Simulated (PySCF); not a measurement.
The vertical singlet excitations below were computed for one of the candidates. The calculation used TDDFT CAM-B3LYP/def2-SVPD, vertical, gas phase, core orbitals frozen in the response (PySCF 2.14.0, density-fitted response routines). Geometries: GFN2-xTB, one conformer each.

| state | λ (nm) | f |
| --- | --- | --- |
| S1 | 205.6 | 0.0028 |
| S2 | 147.5 | 0.0075 |
| S3 | 145.5 | 0.068 |
| S4 | 140.2 | 0.021 |
| S5 | 132.4 | 0.063 |
| S6 | 127.3 | 0.045 |
| S7 | 125.4 | 0.0019 |
| S8 | 124.7 | 0.095 |

Question: Which candidate is it?
A. `C=C/C=C\CO`
B. `CC(C)(F)C(=O)F`
C. `C=C/C=C/C=O`

Answer: B. Its S1, at 6.03 eV, is the highest among the candidates; the nearest of the others has S1 at 5.61 eV. S1 is HOMO→LUMO (92%). Löwdin shares by element: HOMO oxygen 54%, carbon 22% or more, fluorine 10% or more; LUMO carbon 44% or more, oxygen 33%, fluorine 10% or more. At the same level the other candidates give, for their lowest levels:
- `C=C/C=C/C=O`: 336 nm (f 0.000); 239 nm (f 0.866); 181 nm (f 0.001); 175 nm (f 0.000); 173 nm (f 0.019); T1 2.79 eV; HOMO -8.70, LUMO -1.28 eV
- `C=C/C=C\CO`: 221 nm (f 0.639); 188 nm (f 0.003); 187 nm (f 0.029); 180 nm (f 0.021); 178 nm (f 0.019); T1 3.11 eV; HOMO -7.97, LUMO 0.04 eV

The values belong to the conformer `[CH3:1][C:2]([CH3:3])([F:4])[C:5](=[O:6])[F:7]`: C1–C2–C5–O6 -120°.
Triplets come from the Tamm–Dancoff approximation.

Timing: 3 timed runs behind this (TDDFT CAM-B3LYP/def2-SVPD; inputs of 12 to 14 atoms) took 24 to 86 s of wall time each, on one thread (processor not recorded).
